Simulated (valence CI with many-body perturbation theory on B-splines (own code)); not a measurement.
**Lv LI: calculated level list**

Calculated by relativistic CI+MBPT: six valence electrons over a frozen Dirac-Fock core [Kr] 4d10 4f14, a basis of 9 s, 9 p, 8 d, 6 f, 3 g, 1 h functions for each j, with the one-electron correlation potential Σ1, the two-electron term Σ2, the three-electron term Σ3, Breit, model QED; selected CI, second order for the rest, scaled by the run's own slope (own B-spline code, finite nucleus).

The last digits are not significant, and no measured levels were compared; by estimate large intervals hold to a few tenths of a per cent, small ones and those within an open d or f shell to about a per cent. The list stops below the first excitations out of the core. The start configuration was taken from a lighter ion of the sequence.

Levels 1 to 14 of 14, with energies above the lowest level, (5s^2 5p1/2^2 5p3/2^2) J=2. "Leading %" is the weight of the configuration and term that name the level; weights of strongly mixed levels are sums over their largest components and can fall short, so below about 35 % the name and the second component can differ from the true leading terms, or belong to a minority configuration. In the jj column 3d3/2^4 stands for four electrons in 3d with j = 3/2. Lifetimes count E1, E2, E3, M1 and M2 decay at the calculated energies, and are blank where another channel may lead or the interval is too uncertain; long ones can be off by a factor of two.

| No. | Configuration | Term | J | E (× 10³ cm⁻¹) | Leading % | Second component | Leading jj | Lifetime |
| --- | --- | --- | --- | --- | --- | --- | --- | --- |
| 1 | 5s2.5p4 | 3P | 2 | 0.00 | 67 | 32 % 5s2.5p4 1D | 5s^2 5p1/2^2 5p3/2^2 (100 %) |  |
| 2 | 5s2.5p4 | 1S | 0 | 66.95 | 66 | 34 % 5s2.5p4 3P | 5s^2 5p1/2^2 5p3/2^2 (100 %) | 158 ms |
| 3 | 5s2.5p3.5d | 3D° | 2 | 1465.8 | 33 | 20 % 5s2.5p3.5d 3F° | 5s^2 5p1/2^2 5p3/2 5d3/2 (99 %) | 23.2 ps |
| 4 | 5s2.5p3.5d | 3P° | 0 | 1485.6 | 65 | 24 % 5s2.5p3.5d 5D° | 5s^2 5p1/2^2 5p3/2 5d3/2 (100 %) | 55.2 s |
| 5 | 5s2.5p3.5d | 3D° | 1 | 1495.0 | 35 | 28 % 5s2.5p3.5d 3P° | 5s^2 5p1/2^2 5p3/2 5d3/2 (99 %) | 9.36 ps |
| 6 | 5s2.5p3.5d | 3F° | 3 | 1497.0 | 28 | 22 % 5s2.5p3.5d 3G° | 5s^2 5p1/2^2 5p3/2 5d3/2 (99 %) | 95.9 ps |
| 7 | 5s2.5p3.5d | 3F° | 4 | 1912.9 | 52 | 24 % 5s2.5p3.5d 5D° | 5s^2 5p1/2^2 5p3/2 5d5/2 (100 %) | 1.17 μs |
| 8 | 5s2.5p3.5d | 3D° | 2 | 1950.1 | 34 | 22 % 5s2.5p3.5d 3P° | 5s^2 5p1/2^2 5p3/2 5d5/2 (99 %) | 1.45 ps |
| 9 | 5s2.5p3.5d | 3D° | 3 | 2023.9 | 46 | 16 % 5s2.5p3.5d 1F° | 5s^2 5p1/2^2 5p3/2 5d5/2 (98 %) | 524 fs |
| 10 | 5s2.5p3.5d | 3D° | 1 | 2051.6 | 33 | 28 % 5s2.5p3.5d 3P° | 5s^2 5p1/2^2 5p3/2 5d5/2 (99 %) | 851 fs |
| 11 | 5s2.5p4 | 3P | 1 | 2728.1 | 99 |  | 5s^2 5p1/2 5p3/2^3 (99 %) | 2.13 ns |
| 12 | 5s2.5p4 | 1D | 2 | 2756.5 | 67 | 32 % 5s2.5p4 3P | 5s^2 5p1/2 5p3/2^3 (99 %) | 2.61 ns |
| 13 | 5s2.5p2.5d2 | 3F | 2 | 2955.4 | 41 | 21 % 5s2.5p2.5d2 5G | 5s^2 5p1/2^2 5d3/2^2 (99 %) | 8.03 ps |
| 14 | 5s2.5p2.5d2 | 3P | 0 | 3022.2 | 59 | 25 % 5s2.5p2.5d2 5D | 5s^2 5p1/2^2 5d3/2^2 (99 %) | 6.43 ps |

The ionisation energy to 5s2.5p3 2P°_3/2 of the next ion comes out as 2224.7 eV. All 14 levels together are meant to be complete up to 3231.6 × 10³ cm⁻¹.

Cost: the calculation behind this took 9.1 min on one thread of Intel Xeon at 2.3 GHz. The host was shared with other jobs, which can slow a run.
